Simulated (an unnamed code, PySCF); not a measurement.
This triplet is an excited state, 2.33 eV above the relaxed singlet at the level frozen-core CCSD(T)/cc-pVTZ // B3LYP-D3(BJ)/def2-TZVP (unnamed code).

B3LYP has the VWN-RPA correlation part, as in Gaussian. 

The numbers are results of B3LYP-D3(BJ)/def2-TZVP (PySCF 2.14.0), not measurements.

```python
import json, numpy as np
from pyscf import gto, dft
from fastk import lowrank_exchange
atoms = """
N      2.540985     0.015315    -0.455296
C      1.425855     0.285196    -0.287461
Ge    -0.366817     0.852517     0.004269
O     -1.620513    -0.399479    -0.291279
H     -1.979511    -0.753548     0.533326
"""
def scf(charge, spin, dm0=None):
    mol = gto.M(atom=atoms, basis='def2-tzvp', ecp={}, charge=charge, spin=spin, verbose=4, max_memory=1680)
    mf = dft.KS(mol, xc='b3lyp').density_fit(auxbasis="def2-universal-jkfit")
    mf.disp = 'd3bj'
    mf.grids.level = 3
    mf.conv_tol = 1e-8
    mf.max_cycle = 60
    mf.kernel(dm0)
    if not mf.converged:
        mf = mf.newton().run(mf.mo_coeff, mf.mo_occ).undo_soscf()
    return mf
mf = scf(0, 2)
lowrank_exchange(mf)  # same exchange matrices as the stock routine, built faster for response steps
mo, _, stable, _ = mf.stability(return_status=True)
if not stable:
    mf.kernel(mf.make_rdm1(mo, mf.mo_occ))
e, occ = np.ravel(mf.mo_energy), np.ravel(mf.mo_occ)
ev = 27.211386245988
occupied, empty = np.sort(e[occ > 0]) * ev, np.sort(e[occ == 0]) * ev
print("highest occupied levels (eV):", np.round(occupied[-6:], 3))
print("lowest empty levels (eV):", np.round(empty[:6], 3))
res = dict(converged=bool(mf.converged), energy=mf.e_tot, dispersion=float(mf.get_dispersion()) if mf.do_disp() else 0.0, nlc=bool(mf.do_nlc()), nao=mf.mol.nao, cycles=mf.cycles,
           occupied=occupied[-8:].tolist(), empty=empty[:8].tolist(), dipole=mf.dip_moment().tolist(), s2=float(mf.spin_square()[0]),
           mulliken=mf.mulliken_pop(verbose=3)[1].tolist(), meta_lowdin=mf.mulliken_meta(verbose=3)[1].tolist())
res["spin_pop"] = mf.mulliken_spin_pop(verbose=3)[1].tolist()
json.dump(res, open("result.json", "w"))
```

Output (fastk is a local helper that only speeds up exchange builds; the second block of atomic charges is the meta-Löwdin one):

```
nuclear repulsion = 215.210841156769
number of shells = 53
number of NR pGTOs = 246
number of NR cGTOs = 147
basis = def2-tzvp
ecp = {}

******** <class 'pyscf.df.df_jk.DFUKS'> ********
method = DFUKS
initial guess = minao
damping factor = 0
level_shift factor = 0
DIIS = <class 'pyscf.scf.diis.CDIIS'>
diis_start_cycle = 1
diis_space = 8
diis_damp = 0
SCF conv_tol = 1e-08
SCF conv_tol_grad = None
SCF max_cycles = 60
direct_scf = False
number electrons alpha = 28  beta = 26
XC library pyscf.dft.libxc version 7.1.2
    S. Lehtola, C. Steigemann, M. J. T. Oliveira, and M. A. L. Marques,  SoftwareX 7, 1–5 (2018)
XC functionals = b3lyp
    P. J. Stephens, F. J. Devlin, C. F. Chabalowski, and M. J. Frisch,  J. Phys. Chem. 98, 11623 (1994)
radial grids:
    Treutler-Ahlrichs [JCP 102, 346 (1995); DOI:10.1063/1.469408] (M4) radial grids

becke partition: Becke, JCP 88, 2547 (1988); DOI:10.1063/1.454033
grids dens level: 3
symmetrized grids: False
small_rho_cutoff = 0
tot grids = 72552
******** <class 'pyscf.df.df.DF'> ********
auxbasis = def2-universal-jkfit
Calc dispersion correction with DFTD3.
Parameters: xc=b3lyp, version=d3bj, atm=False
init E= -2245.44660853025
  alpha nocc = 28  HOMO = -0.136834877550264  LUMO = -0.0846934029038948
  beta  nocc = 26  HOMO = -0.393276385324025  LUMO = -0.248230447259175

WARN: HOMO -0.136834877550264 >= LUMO -0.248230447259175

cycle= 1 E= -2245.49588359828  delta_E= -0.0493  |g|= 0.822  |ddm|= 1.64
  alpha nocc = 28  HOMO = -0.195800854618257  LUMO = -0.026720950757974
  beta  nocc = 26  HOMO = -0.224983784163996  LUMO = -0.178498334565531
  HOMO = -0.195800854618  LUMO = -0.178498334566  gap/eV = 0.47083
cycle= 2 E= -2244.14859359562  delta_E= 1.35  |g|= 1.92  |ddm|= 1.75
  alpha nocc = 28  HOMO = -0.192649322314743  LUMO = -0.0483657568533928
  beta  nocc = 26  HOMO = -0.329660750023929  LUMO = -0.209495745933246

WARN: HOMO -0.192649322314743 >= LUMO -0.209495745933246

cycle= 3 E= -2245.6836991281  delta_E= -1.54  |g|=  0.3  |ddm|= 1.44
  alpha nocc = 28  HOMO = -0.202638875806329  LUMO = -0.0486891237130322
  beta  nocc = 26  HOMO = -0.352623884154621  LUMO = -0.209290469285939

WARN: HOMO -0.202638875806329 >= LUMO -0.209290469285939

cycle= 4 E= -2245.71535789023  delta_E= -0.0317  |g|= 0.132  |ddm|= 0.243
  alpha nocc = 28  HOMO = -0.209745239962459  LUMO = -0.0458001153693104
  beta  nocc = 26  HOMO = -0.349564553322803  LUMO = -0.205093261679899
  HOMO = -0.209745239962  LUMO = -0.20509326168  gap/eV = 0.12659
cycle= 5 E= -2245.71935125547  delta_E= -0.00399  |g|= 0.0802  |ddm|= 0.106
  alpha nocc = 28  HOMO = -0.209499228977343  LUMO = -0.045811913718147
  beta  nocc = 26  HOMO = -0.354233330160631  LUMO = -0.205806131545351
  HOMO = -0.209499228977  LUMO = -0.205806131545  gap/eV = 0.10049
cycle= 6 E= -2245.7219373589  delta_E= -0.00259  |g|= 0.0206  |ddm|= 0.0519
  alpha nocc = 28  HOMO = -0.207548521308752  LUMO = -0.0455334820218383
  beta  nocc = 26  HOMO = -0.355961850312238  LUMO = -0.201865968545164
  HOMO = -0.207548521309  LUMO = -0.201865968545  gap/eV = 0.15463
cycle= 7 E= -2245.72217130692  delta_E= -0.000234  |g|= 0.00613  |ddm|= 0.022
  alpha nocc = 28  HOMO = -0.207716018873988  LUMO = -0.0450624570548612
  beta  nocc = 26  HOMO = -0.355268529668713  LUMO = -0.201629741630249
  HOMO = -0.207716018874  LUMO = -0.20162974163  gap/eV = 0.16562
cycle= 8 E= -2245.7221990223  delta_E= -2.77e-05  |g|= 0.00226  |ddm|= 0.00914
  alpha nocc = 28  HOMO = -0.20794675557319  LUMO = -0.0452865540928258
  beta  nocc = 26  HOMO = -0.355760541203912  LUMO = -0.20172297062755
  HOMO = -0.207946755573  LUMO = -0.201722970628  gap/eV = 0.16936
cycle= 9 E= -2245.72220380303  delta_E= -4.78e-06  |g|= 0.000786  |ddm|= 0.00362
  alpha nocc = 28  HOMO = -0.207911636018757  LUMO = -0.0451847296250847
  beta  nocc = 26  HOMO = -0.355622238543761  LUMO = -0.201650673333809
  HOMO = -0.207911636019  LUMO = -0.201650673334  gap/eV = 0.17037
cycle= 10 E= -2245.72220464277  delta_E= -8.4e-07  |g|= 0.000302  |ddm|= 0.00135
  alpha nocc = 28  HOMO = -0.207922224802601  LUMO = -0.0451750174535661
  beta  nocc = 26  HOMO = -0.35562463849391  LUMO = -0.201663405671631
  HOMO = -0.207922224803  LUMO = -0.201663405672  gap/eV = 0.17031
cycle= 11 E= -2245.72220487775  delta_E= -2.35e-07  |g|= 0.000139  |ddm|= 0.000736
  alpha nocc = 28  HOMO = -0.207925783422432  LUMO = -0.0451690769287367
  beta  nocc = 26  HOMO = -0.355618039548389  LUMO = -0.201673018357411
  HOMO = -0.207925783422  LUMO = -0.201673018357  gap/eV = 0.17015
cycle= 12 E= -2245.72220493455  delta_E= -5.68e-08  |g|= 8.57e-05  |ddm|= 0.000373
  alpha nocc = 28  HOMO = -0.207923515719663  LUMO = -0.0451629852436497
  beta  nocc = 26  HOMO = -0.355609586159833  LUMO = -0.201673273546326
  HOMO = -0.20792351572  LUMO = -0.201673273546  gap/eV = 0.17008
cycle= 13 E= -2245.7222049465  delta_E= -1.2e-08  |g|= 2.94e-05  |ddm|= 0.00018
  alpha nocc = 28  HOMO = -0.207926867052905  LUMO = -0.0451639125384062
  beta  nocc = 26  HOMO = -0.355610449097229  LUMO = -0.201675559391958
  HOMO = -0.207926867053  LUMO = -0.201675559392  gap/eV = 0.17011
cycle= 14 E= -2245.72220494757  delta_E= -1.07e-09  |g|= 1.19e-05  |ddm|= 4.86e-05
  alpha nocc = 28  HOMO = -0.207925800777637  LUMO = -0.0451632689552355
  beta  nocc = 26  HOMO = -0.355610895173892  LUMO = -0.201673510906922
  HOMO = -0.207925800778  LUMO = -0.201673510907  gap/eV = 0.17013
Extra cycle  E= -2245.72220494767  delta_E= -9.6e-11  |g|= 1.6e-05  |ddm|= 2.27e-05
converged SCF energy = -2245.72220494767  <S^2> = 2.0055272  2S+1 = 3.0036825
uhf_internal: lowest eigs of H = [0.19132705 0.19662139 0.21760567]
<class 'pyscf.df.df_jk.DFUKS'> wavefunction is stable in the internal stability analysis
highest occupied levels (eV): [-10.161  -9.869  -9.767  -9.677  -8.5    -5.658]
lowest empty levels (eV): [-5.488 -2.838 -1.636 -1.229  0.428  0.565]
Calc dispersion correction with DFTD3.
Parameters: xc=b3lyp, version=d3bj, atm=False
Dipole moment(X, Y, Z, Debye): -3.56638,  0.90611,  1.92221
 ** Mulliken atomic charges   ( Nelec_alpha | Nelec_beta ) **
charge of  0N =     -0.02796  (     3.61337      3.41459 )
charge of  1C =     -0.13221  (     3.08896      3.04326 )
charge of  2Ge =      0.30497  (    16.61593     15.07910 )
charge of  3O =     -0.47549  (     4.34683      4.12866 )
charge of  4H =      0.33070  (     0.33491      0.33440 )
 ** Mulliken pop alpha/beta on meta-lowdin orthogonal AOs **
 ** Mulliken atomic charges   ( Nelec_alpha | Nelec_beta ) **
charge of  0N =     -0.17173  (     3.68410      3.48763 )
charge of  1C =     -0.10483  (     3.08014      3.02469 )
charge of  2Ge =      0.54159  (    16.47908     14.97933 )
charge of  3O =     -0.62134  (     4.43367      4.18767 )
charge of  4H =      0.35631  (     0.32301      0.32068 )
 ** Mulliken Spin Density (per atom)  **
spin density of  0 N =      0.19878
spin density of  1 C =      0.04570
spin density of  2 Ge =      1.53683
spin density of  3 O =      0.21818
spin density of  4 H =      0.00051
```

Cost: around 100 core-seconds (rough).
